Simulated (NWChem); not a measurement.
```
               SMILES  formula  geometry optimised at
-  ------------------  -------  ---------------------
A   [F][Bi]([Cl])[Cl]   BiCl2F          PBE0/def2-SVP
B     [F][Y]([F])[Cl]    YClF2          PBE0/def2-SVP
C  [Cl][Bi]([Cl])[Cl]    BiCl3          PBE0/def2-SVP
D  [Cl][Bi]([Cl])[Br]  BiBrCl2          PBE0/def2-SVP
```

**Question.** Rank by static isotropic polarisability, lowest first, as NWChem gives it at CAM-B3LYP/def2-SVPD; def2 core potentials past Kr.

**Answer.** B (45.6 bohr³), A (72.5 bohr³), C (89.3 bohr³), D (98.5 bohr³)
